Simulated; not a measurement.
Am LI, configuration [Kr] 4d9 (the NIST ground configuration).

Method: scalar-relativistic Kohn-Sham, LDA (Slater exchange, VWN5 correlation), spin-polarised, spherical densities, finite nucleus; open shells are filled with parallel spins first (spin-orbit coupling, left out, can overturn this in heavy ions); Fermi nuclear charge, rms radius 5.9048 fm; computed with a radial shooting solver on a logarithmic mesh with Libxc functionals.

Energy parts (hartree):
total: -28624.9741
kinetic: 34388.9520
electron-nucleus: -68685.9673
Hartree: 6054.7587
exchange-correlation: -382.7176

Orbitals (lengths in bohr, moments of r in powers of bohr; <r^-3> diverges for s and p1/2):
orbital  occ.  eigenvalue (hartree)  <r^-3>      <r>
1s up       1             -4695.059       -  0.01302
1s down     1             -4695.056       -  0.01302
2s up       1             -961.9531       -  0.05463
2s down     1             -961.9004       -  0.05462
2p up       3             -806.8956   54460  0.05132
2p down     3             -806.8487   54470  0.05132
3s up       1             -311.0338       -   0.1401
3s down     1             -310.9985       -   0.1401
3p up       3             -268.0676   13640   0.1445
3p down     3             -268.0298   13650   0.1445
3d up       5             -233.0728    1472   0.1314
3d down     5             -233.0242    1472   0.1313
4s up       1             -137.3859       -   0.2858
4s down     1             -137.2775       -   0.2858
4p up       3             -122.0268    4415   0.3022
4p down     3             -121.9210    4413   0.3022
4d up       5             -108.2439   466.6   0.3020
4d down     4             -108.1372   466.4   0.3020
5s up       0             -76.49537       -   0.4986
5s down     0             -76.44276       -   0.4989
5p up       0             -69.73987    1868   0.5275
5p down     0             -69.69285    1865   0.5278

The highest occupied level is 4d down at -2942.6 eV. Spin moment in Bohr magnetons: 1. For comparison, the ionisation energy in NIST's Atomic Spectra Database is 2946 eV (theoretical). In exact Kohn-Sham theory the highest level is minus the ionisation energy; the functional's error, spin-orbit coupling or QED terms that a run lacks, the filling of open shells and the uncertainty of a tabulated value can all part the two.

Cost: the calculation behind this took 0.19 s of wall time on one thread (processor not recorded).
